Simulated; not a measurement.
Reactions of C₂H₉NSSi (`CN(C)[SiH2]S`).

Gas-phase electronic energies from the program, PBE0-D4/def2-TZVP geometries. CBS: MP2 limit from def2 TZ/QZ plus the TZ coupled-cluster correction, frozen cores. This one scheme is used for every species. Functionals use def2-TZVPP. One conformer a species, not always the lowest.

```
                                                         reaction  PBE0-D4 (kJ/mol)
                      `CN(C)[SiH2]S` + H₂O → `CN(C)[SiH2]O` + H₂S               -28
`CN(C)[SiH2]S` + `O[SiH2][SiH3]` → `[SiH3][SiH2]O[SiH2]S` + `CNC`               -55
                    `CN(C)[SiH2]S` + `C=S` → `S=C[SiH2]S` + `CNC`                54
                    `CN(C)[SiH2]S` + `C=N` → `C=N[SiH2]S` + `CNC`                20
                    `CN(C)[SiH2]S` + `OCS` → `OCS[SiH2]S` + `CNC`               -23
```

(1) Give the CCSD(T)/CBS values in the same order. (Estimate.)

Largest T1 diagnostic: 0.016, for `C=S`.

Answers

(1) Computed: -34, -58, 58, 22, -14 kJ/mol.

Wall times of runs on species here: PBE0-D4/def2-TZVP vibrational analysis (10 runs), 0.8 s to 4 min each. They ran on 2 to 4 threads of various AMD EPYC, Arm Neoverse and Intel Xeon processors (where recorded). Some shared hosts; development build.
